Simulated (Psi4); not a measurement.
C6H13Te, charge +1, singlet, geometry from GFN2-xTB (a state made from the parent by changing its charge) (all electrons, no relativity); R2SCAN/STO-3G (Psi4).

Input for Psi4:
```
memory 2 GB

molecule mol {
1 1
C     1.656399   -0.539508   -1.067834
C     2.013942   -0.055649    0.260025
C     2.103201   -0.954311    1.444128
Te    0.003127    0.711603   -0.378160
C    -1.287418   -0.941309    0.396203
C    -2.384156   -1.200524   -0.620753
C    -1.823214   -0.557548    1.762565
H     2.157138   -0.114945   -1.928056
H     1.382232   -1.581805   -1.175683
H     2.676045    0.804293    0.296940
H     1.429881   -1.805318    1.380462
H     1.929745   -0.414801    2.373355
H     3.123392   -1.340752    1.485924
H    -0.619996   -1.805497    0.465087
H    -2.988653   -2.040438   -0.281764
H    -1.975394   -1.452658   -1.599184
H    -3.041751   -0.338887   -0.723623
H    -1.020174   -0.365128    2.473164
H    -2.426661   -1.377317    2.149166
H    -2.460936    0.322976    1.702551
}

set {
  basis sto-3g
  reference rks
  scf_type pk
  puream true
  d_convergence 1e-8
  dft_radial_points 99
  dft_spherical_points 590
}

energy('r2scan')
print_variables()
```

It wrote (shortened):

```
   => Loading Basis Set <=

    Name: STO-3G
    Role: ORBITAL
    Keyword: BASIS

         ---------------------------------------------------------
                                   SCF
               by Justin Turney, Rob Parrish, Andy Simmonett
                          and Daniel G. A. Smith
                              RKS Reference
         ---------------------------------------------------------

  ==> Geometry <==

    Molecular point group: c1
    Full point group: C1

    Geometry (in Angstrom), charge = 1, multiplicity = 1:

       Center              X                  Y                   Z               Mass
    ------------   -----------------  -----------------  -----------------  -----------------
         C            1.647553872144    -0.678363911105    -0.991728899617    12.000000000000
         C            2.005096872144    -0.194504911105     0.336130100383    12.000000000000
         C            2.094355872144    -1.093166911105     1.520233100383    12.000000000000
         TE          -0.005718127856     0.572747088895    -0.302054899617   129.906222748000
         C           -1.296263127856    -1.080164911105     0.472308100383    12.000000000000
         C           -2.393001127856    -1.339379911105    -0.544647899617    12.000000000000
         C           -1.832059127856    -0.696403911105     1.838670100383    12.000000000000
         H            2.148292872144    -0.253800911105    -1.851950899617     1.007825032230
         H            1.373386872144    -1.720660911105    -1.099577899617     1.007825032230
         H            2.667199872144     0.665437088895     0.373045100383     1.007825032230
         H            1.421035872144    -1.944173911105     1.456567100383     1.007825032230
         H            1.920899872144    -0.553656911105     2.449460100383     1.007825032230
         H            3.114546872144    -1.479607911105     1.562029100383     1.007825032230
         H           -0.628841127856    -1.944352911105     0.541192100383     1.007825032230
         H           -2.997498127856    -2.179293911105    -0.205658899617     1.007825032230
         H           -1.984239127856    -1.591513911105    -1.523078899617     1.007825032230
         H           -3.050596127856    -0.477742911105    -0.647517899617     1.007825032230
         H           -1.029019127856    -0.503983911105     2.549269100383     1.007825032230
         H           -2.435506127856    -1.516172911105     2.225271100383     1.007825032230
         H           -2.469781127856     0.184120088895     1.778656100383     1.007825032230

  Running in c1 symmetry.

  Rotational constants: A =      0.06605  B =      0.04126  C =      0.03281 [cm^-1]
  Rotational constants: A =   1980.19123  B =   1237.08625  C =    983.56618 [MHz]
  Nuclear repulsion =  712.534310631289941

  Charge       = 1
  Multiplicity = 1
  Electrons    = 100
  Nalpha       = 50
  Nbeta        = 50

  ==> Algorithm <==

  SCF Algorithm Type is PK.
  DIIS enabled.
  MOM disabled.
  Fractional occupation disabled.
  Guess Type is SAD.
  Energy threshold   = 1.00e-06
  Density threshold  = 1.00e-08
  Integral threshold = 1.00e-12

  ==> Primary Basis <==

  Basis Set: STO-3G
    Blend: STO-3G
    Number of shells: 42
    Number of basis functions: 70
    Number of Cartesian functions: 72
    Spherical Harmonics?: true
    Max angular momentum: 2

  ==> DFT Potential <==

   => LibXC <=

    Version 7.1.2
    S. Lehtola, C. Steigemann, M. J. T. Oliveira, and M. A. L. Marques,  SoftwareX 7, 1–5 (2018) (10.1016/j.softx.2017.11.002)

   => Composite Functional: R2SCAN <=

    r2SCAN Meta-GGA XC Functional  (0.1021/acs.jpclett.0c02405)
    J. W. Furness, A. D. Kaplan, J. Ning, J. P. Perdew, J. Sun  J. Phys. Chem. Lett.  11, 8208–8215, 2020

    Deriv               =              1
    GGA                 =           TRUE
    Meta                =           TRUE

    Exchange Hybrid     =          FALSE
    MP2 Hybrid          =          FALSE

   => Exchange Functionals <=

    1.0000   XC_MGGA_X_R2SCAN

   => Correlation Functionals <=

    1.0000   XC_MGGA_C_R2SCAN

   => LibXC Density Thresholds  <==

    XC_MGGA_C_R2SCAN:  1.00E-15
    XC_MGGA_X_R2SCAN:  1.00E-11

   => Molecular Quadrature <=

    Radial Scheme          =       TREUTLER
    Pruning Scheme         =           NONE
    Nuclear Scheme         =       TREUTLER

    Blocking Scheme        =         OCTREE
    BS radius alpha        =              1
    Pruning alpha          =              1
    Radial Points          =             99
    Spherical Points       =            590
    Total Points           =        1071069
    Total Blocks           =           7184
    Max Points             =            256
    Max Functions          =             65
    Weights Tolerance      =       1.00E-15

  ==> Integral Setup <==

  Using in-core PK algorithm.
   Calculation information:
      Number of atoms:                  20
      Number of AO shells:              42
      Number of primitives:            126
      Number of atomic orbitals:        72
      Number of basis functions:        70

      Integral cutoff                 1.00e-12
      Number of threads:                 1

  Performing in-core PK
  Using 6177710 doubles for integral storage.
  We computed 348390 shell quartets total.
  Whereas there are 408156 unique shell quartets.

  ==> DiskJK: Disk-Based J/K Matrices <==

    J tasked:                  Yes
    K tasked:                   No
    wK tasked:                  No
    Schwarz Cutoff:          1E-12

  Minimum eigenvalue in the overlap matrix is 2.0568048793E-01.
  Reciprocal condition number of the overlap matrix is 8.0544673980E-02.
    Using symmetric orthogonalization.

  ==> Pre-Iterations <==

  SCF Guess: Superposition of Atomic Densities via on-the-fly atomic UHF (no occupation information).

   -------------------------
    Irrep   Nso     Nmo
   -------------------------
     A         70      70
   -------------------------
    Total      70      70
   -------------------------

  ==> Iterations <==

                        Total Energy        Delta E     RMS |[F,P]|

   @RKS iter SAD: -6778.07291219014405   -6.77807e+03   0.00000e+00
   @RKS iter   1: -6782.56730322145177   -4.49439e+00   6.59728e-03 DIIS/ADIIS
   @RKS iter   2: -6781.99316919259763    5.74134e-01   1.29660e-02 DIIS/ADIIS
   @RKS iter   3: -6782.74342970039106   -7.50261e-01   1.31549e-03 DIIS/ADIIS
   @RKS iter   4: -6782.74799939532659   -4.56969e-03   7.63774e-04 DIIS/ADIIS
   @RKS iter   5: -6782.75000776114030   -2.00837e-03   9.94620e-05 DIIS
   @RKS iter   6: -6782.75004845060266   -4.06895e-05   1.35252e-05 DIIS
   @RKS iter   7: -6782.75004891838307   -4.67780e-07   4.97223e-06 DIIS
   @RKS iter   8: -6782.75004901564171   -9.72586e-08   1.42847e-06 DIIS
   @RKS iter   9: -6782.75004902261844   -6.97673e-09   2.39869e-07 DIIS
   @RKS iter  10: -6782.75004902286491   -2.46473e-10   2.23998e-08 DIIS
   @RKS iter  11: -6782.75004902286491    0.00000e+00   3.91757e-09 DIIS
  Energy and wave function converged.

  ==> Post-Iterations <==

   Electrons on quadrature grid:
      Ntotal   =  100.0000220189 ; deviation = 2.202e-05

    Orbital Energies [Eh]
    ---------------------

    Doubly Occupied:

       1A   -1107.026456     2A   -164.473133     3A   -156.782128
       4A   -156.781394     5A   -156.781194     6A    -31.561227
       7A    -28.848341     8A    -28.845493     9A    -28.844694
      10A    -20.414894    11A    -20.414412    12A    -20.413975
      13A    -20.412157    14A    -20.412146    15A    -10.126560
      16A    -10.110028    17A    -10.086538    18A    -10.060850
      19A    -10.025835    20A    -10.024724    21A     -5.374951
      22A     -4.173124    23A     -4.162192    24A     -4.159552
      25A     -1.447112    26A     -1.442765    27A     -1.440777
      28A     -1.432772    29A     -1.432183    30A     -0.979888
      31A     -0.907588    32A     -0.845508    33A     -0.791010
      34A     -0.728702    35A     -0.714976    36A     -0.650865
      37A     -0.623527    38A     -0.591824    39A     -0.568929
      40A     -0.547557    41A     -0.529524    42A     -0.514172
      43A     -0.509081    44A     -0.500684    45A     -0.483934
      46A     -0.456876    47A     -0.451440    48A     -0.444760
      49A     -0.403603    50A     -0.394419

    Virtual:

      51A     -0.181237    52A     -0.145942    53A     -0.102475
      54A      0.131762    55A      0.169732    56A      0.173824
      57A      0.189724    58A      0.202816    59A      0.213502
      60A      0.235290    61A      0.262101    62A      0.278589
      63A      0.284933    64A      0.297112    65A      0.318940
      66A      0.319684    67A      0.325425    68A      0.329934
      69A      0.335434    70A      0.358715

    Final Occupation by Irrep:
              A
    DOCC [    50 ]
    NA   [    50 ]
    NB   [    50 ]

  @RKS Final Energy: -6782.75004902286491

   => Energetics <=

    Nuclear Repulsion Energy =            712.5343106312899408
    One-Electron Energy =              -10741.0745652692967269
    Two-Electron Energy =                3454.3381210717498107
    DFT Exchange-Correlation Energy =    -208.5479154566083650
    Empirical Dispersion Energy =           0.0000000000000000
    VV10 Nonlocal Energy =                  0.0000000000000000
    Total Energy =                      -6782.7500490228649141

Computation Completed

Properties will be evaluated at   0.000000,   0.000000,   0.000000 [a0]

Properties computed using the SCF density matrix

 Multipole Moments:

 ------------------------------------------------------------------------------------
     Multipole            Electronic (a.u.)      Nuclear  (a.u.)        Total (a.u.)
 ------------------------------------------------------------------------------------

 L = 1.  Multiply by 2.5417464519 to convert [e a0] to [Debye]
 Dipole X            :          2.5582560           -1.6882093            0.8700466
 Dipole Y            :         25.5264884          -26.5023923           -0.9759039
 Dipole Z            :        -14.3072689           14.5256409            0.2183720
 Magnitude           :                                                    1.3255398

 ------------------------------------------------------------------------------------

  Variable Map:
  ----------------------------------------------------------------------------
  "CURRENT ENERGY"              =>   -6782.750049022865
  "CURRENT REFERENCE ENERGY"    =>   -6782.750049022865
  "DD SOLVATION ENERGY"         =>       0.000000000000
  "DFT FUNCTIONAL TOTAL ENERGY" =>   -6782.750049022865
  "DFT TOTAL ENERGY"            =>   -6782.750049022865
  "DFT VV10 ENERGY"             =>       0.000000000000
  "DFT XC ENERGY"               =>    -208.547915456608
  "GRID ELECTRONS ALPHA"        =>      50.000011009445
  "GRID ELECTRONS BETA"         =>      50.000011009445
  "GRID ELECTRONS TOTAL"        =>     100.000022018889
  "NUCLEAR REPULSION ENERGY"    =>     712.534310631290
  "ONE-ELECTRON ENERGY"         =>  -10741.074565269297
  "PCM POLARIZATION ENERGY"     =>       0.000000000000
  "PE ENERGY"                   =>       0.000000000000
  "SCF ITERATION ENERGY"        =>   -6782.750049022865
  "SCF ITERATIONS"              =>      11.000000000000
  "SCF TOTAL ENERGY"            =>   -6782.750049022865
  "TWO-ELECTRON ENERGY"         =>    3454.338121071750
  "XC GRID RADIAL POINTS"       =>      99.000000000000
  "XC GRID SPHERICAL POINTS"    =>     590.000000000000
  "XC GRID TOTAL POINTS"        => 1071069.000000000000

  Array Variable Map:
  ----------------------------------------------------------------------------
  "CURRENT DIPOLE"              =>       0.870046644184 ... 0.218371999356 1 by 3
  "SCF DIPOLE"                  =>       0.870046644184 ... 0.218371999356 1 by 3
  "SCF TOTAL ENERGIES"          =>   -6778.072912190144 ... -6782.750049022865 1 by 12
```
